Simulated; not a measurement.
The numbers below are computed, except where a source is named.
Problem. Th7+, 83 electrons, occupied as [Xe] 4f14 5d9 6s2 6p4 (not the ground configuration). Level of theory: scalar-relativistic Kohn-Sham, PBEsol, spin-polarised, spherical densities, finite nucleus; open shells are filled with parallel spins first (spin-orbit coupling, left out, can overturn this in heavy ions); Fermi nuclear charge, rms radius 5.7848 fm (a radial shooting solver on a logarithmic mesh with Libxc functionals). Some entries of the table are withheld. Estimate them.

orbital,occ.,eigenvalue (hartree),<r> (bohr)
1s up,1,-4041.092,0.01411
1s down,1,-4041.088,0.01411
2s up,1,-752.1476,0.05925
2s down,1,-752.1385,0.05925
2p up,3,-630.5329,0.05487
2p down,3,-630.5237,0.05487
3s up,1,-190.9541,0.1528
3s down,1,-190.9482,0.1528
3p up,3,-156.9770,0.1565
3p down,3,-156.9706,0.1565
3d up,5,-126.3742,0.1422
3d down,5,-126.3661,0.1422
4s up,1,-50.40557,0.3318
4s down,1,-50.39491,0.3318
4p up,3,-39.28506,0.3565
4p down,3,-39.27447,0.3564
4d up,5,-27.71863,0.3705
4d down,5,-27.70654,0.3705
4f up,7,-15.33243,0.3698
4f down,7,-15.31932,0.3696
5s up,1,-13.55644,0.6947
5s down,1,-13.51472,0.6943
5p up,3,-10.13348,0.7791
5p down,3,-10.08763,0.7784
5d up,5,(1),0.9111
5d down,4,(2),0.9091
6s up,1,(3),1.442
6s down,1,(4),1.440
6p up,3,-3.52295,1.662
6p down,1,-3.43931,1.667

Solution. 
(1) 5d up eigenvalue (hartree): -6.41705
(2) 5d down eigenvalue (hartree): -6.36524
(3) 6s up eigenvalue (hartree): -4.49835
(4) 6s down eigenvalue (hartree): -4.41795

Timing: the calculation behind this took 0.23 s on one thread (processor not recorded).
